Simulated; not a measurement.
The numbers below are computed, except where a source is named.
Exchange energies: the exact (Fock) value of the Kohn-Sham orbitals and density-functional approximations, as 100 (|E| - |E exact|)/|E exact|, negative where the magnitude is too small. Species: Si13+ 1s1; Ge4+ [Ar] 3d10; La3+ [Xe]. Code: a radial shooting solver on a logarithmic mesh with Libxc functionals. Model: non-relativistic Kohn-Sham, PBE, spin-polarised, spherical densities, point nucleus. Every spin shell is full or empty, so the densities are truly spherical. Functionals are evaluated on that one density, not self-consistently.

exact (hartree): Si13+ -4.36870; Ge4+ -76.3357; La3+ -193.720
LDA: Si13+ -14.21; Ge4+ -5.80; La3+ -4.63
B88: Si13+ -0.85; Ge4+ +0.14; La3+ +0.02
PW91: Si13+ -1.77; Ge4+ +0.07; La3+ -0.01
PW86: Si13+ -0.33; Ge4+ +0.15; La3+ -0.26
AM05: Si13+ -11.01; Ge4+ -5.25; La3+ -4.33
G96: Si13+ -0.39; Ge4+ +0.39; La3+ +0.36
EV93: Si13+ +3.73; Ge4+ +0.24; La3+ -0.39
APBE: Si13+ -0.53; Ge4+ +0.51; La3+ +0.27
TPSS: Si13+ +0.02; Ge4+ +0.03; La3+ -0.34
SCAN: Si13+ +0.02; Ge4+ +0.28; La3+ +0.13
TASK: Si13+ +0.02; Ge4+ -2.42; La3+ -2.18
MVS: Si13+ +0.02; Ge4+ +0.08; La3+ +0.05

Cost: 3 timed runs behind this took 0.07 to 0.27 s of wall time each, on one thread (processor not recorded).
